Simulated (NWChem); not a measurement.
|  | SMILES | formula | geometry optimised at |
|---|---|---|---|
| A | [NH2][Sn][NH2] | SnN2H4, singlet | PBE0/def2-SVP |
| B | [OH][Ge][Cl] | GeHOCl, singlet | PBE0/def2-SVP |
| C | [F][TiH]([F])[F] | TiHF3 | PBE0/def2-SVP |
| D | [Br][Pb][SiH3] | PbSiH3Br, singlet | PBE0/def2-SVP |

Question: Rank by dipole moment, lowest first, as NWChem gives it at PBE/def2-SVP; def2 core potentials past Kr. Flexible species stand in one conformer each, which need not be the lowest.

Answer: C (0.26 D), A (1.13 D), B (2.96 D), D (3.25 D)
